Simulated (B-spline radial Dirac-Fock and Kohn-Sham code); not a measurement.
**Ra²⁺: non-radiative channels of the M5 vacancy**

System: radium as Ra²⁺, [Xe] 4f14 5d10 6s2 6p6, inside a Watson sphere of charge -2 and radius 2.2 Å (a model of the Madelung potential; inside it an electron's potential energy is raised by 13.1 eV).

These are calculated numbers from a radial B-spline solver; the model is independent-particle radiative and Coulomb Auger rates from relativistic LDA hole-state orbitals, with Dirac-Fock energies. Kinetic energies are configuration averages from the vacuum level; the two-hole energies are estimated from single-hole states.

```
transition  kinetic energy (eV)  width (meV)  share (%)
   M5-N1N5               1239.9          107        3.4
   M5-N2N5               1389.6          109        3.5
   M5-N1N7               1567.4         53.8        1.7
   M5-N3N5               1573.3          161        5.1
   M5-N2N7               1718.0         31.2        1.0
   M5-N4N5               1813.5          230        7.3
   M5-N5N5               1847.7          255        8.1
   M5-N4N7               2142.2          134        4.3
   M5-N5N6               2168.0          208        6.6
   M5-N5N7               2178.2          337       10.7
   M5-N5O3               2309.0         34.8        1.1
   M5-N5O4               2398.7         38.2        1.2
   M5-N5O5               2405.0         72.3        2.3
   M5-N6N7               2496.2          572       18.2
   M5-N7N7               2505.2          391       12.4
   M5-N7O5               2734.0         44.5        1.4
```

The listed channels hold 88 % of the non-radiative rate. Summed by principal shells, of 3.15 eV in all: MNN 86.2 %, MNO 12.5 %, MNP 0.7 %, MOO 0.6 %.
